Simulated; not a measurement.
A set of 12 reactions (hydrogenolysis), with CCSD(T)/CBS values in kJ/mol:

```csv
reaction,ΔE
`[CH3][Al]([OH])[SeH]` + H₂ → H₂Se + `[CH3][AlH][OH]`,109.2
`CCCBN` + H₂ → `CBN` + `CC`,-72.4
`NCBF` + H₂ → `BF` + CH₃NH₂,-11.6
`FC(F)[C@H](F)[C@@H](F)C(F)(F)F` + H₂ → `FCC(F)(F)F` + `FCC(F)F`,-54.2
`CO[SiH2][Si](O)(O)F` + H₂ → `O[SiH](O)F` + `CO[SiH3]`,-35.9
`NCBO` + H₂ → `BO` + CH₃NH₂,-1.8
`C=NCN[SiH3]` + H₂ → `CN[SiH3]` + `C=N`,-53.0
`O=C=C(O)F` + H₂ → `O=C=CO` + H–F,-130.8
`CCCCCCCCCl` + H₂ → `CCCCCCl` + `CCC`,-59.5
`CO[Si](O)(O)O` + H₂ → `O[SiH](O)O` + CH₃OH,93.8
`[AlH2][CH2]CBr` + H₂ → `CBr` + `[CH3][AlH2]`,-60.7
`OBCO` + H₂ → `CBO` + H₂O,-124.4
```

Computed with an electronic-structure code on PBE0-D4/def2-TZVP structures; ΔE is electronic, products minus reactants. CCSD(T)/CBS is the MP2 limit (def2-TZVPP, def2-QZVPP) plus CCSD(T) − MP2 in def2-TZVPP, frozen cores. This one scheme is used for every species. Functionals use def2-TZVPP. B3LYP here is the variant with VWN-RPA as its local correlation; programs differ in this. For Br, Se outer-core shells are correlated without core-valence functions, which leaves a few kJ/mol of doubt a bond. Scalar relativity is left out up to krypton. One conformer a species, not always the lowest.

(1) Give the mean, mean absolute and largest difference (level minus CCSD(T)/CBS, kJ/mol) for: PBE-D4, PBE0-D4, B3LYP-D4, ωB97X-V, ωB97M-V, PBE, r2SCAN, PBE0, B3LYP, HF/def2-TZVPP, MP2/def2-TZVPP, MP2/def2-QZVPP, SCS-MP2/def2-QZVPP, MP2/CBS(def2). (Estimate.)

The largest T1 diagnostic in the set is 0.016, for `O=C=C(O)F` (customary mark 0.02).

CCSD(T)/CBS is a level of theory with its own doubt, and the functionals carry their triple-zeta basis error, so these figures describe this set and don't rank the functionals.

Answers

(1) Computed: 
```csv
level,mean,mean absolute,largest
PBE-D4,5.8,8.1,25.8
PBE0-D4,1.2,4.8,13.0
B3LYP-D4,0.3,5.0,17.0
ωB97X-V,0.6,4.4,16.1
ωB97M-V,0.7,4.0,13.2
PBE,-0.4,8.8,24.7
r2SCAN,3.0,5.6,21.6
PBE0,-4.2,7.1,-13.5
B3LYP,-9.3,12.5,-19.4
HF/def2-TZVPP,-21.8,21.8,-32.4
MP2/def2-TZVPP,1.6,3.1,5.6
MP2/def2-QZVPP,1.9,3.8,7.5
SCS-MP2/def2-QZVPP,-2.8,2.8,-8.9
MP2/CBS(def2),2.3,4.4,9.9
```

Wall times of runs on species here (2 to 26 atoms): PBE0-D4/def2-TZVPP single point (36 runs), 0.05 to 8.5 s each on 2 to 5 threads, plus one NVIDIA H100 GPU for 4 of the runs; PBE0-D4/def2-TZVP vibrational analysis (29 runs), 0.15 s to 3.2 min each on 2 to 5 threads, plus one NVIDIA H100 GPU for one of the runs. They ran on various AMD EPYC and Arm Neoverse processors (where recorded). Some hosts and some GPUs were shared with other jobs. The program was a development build.
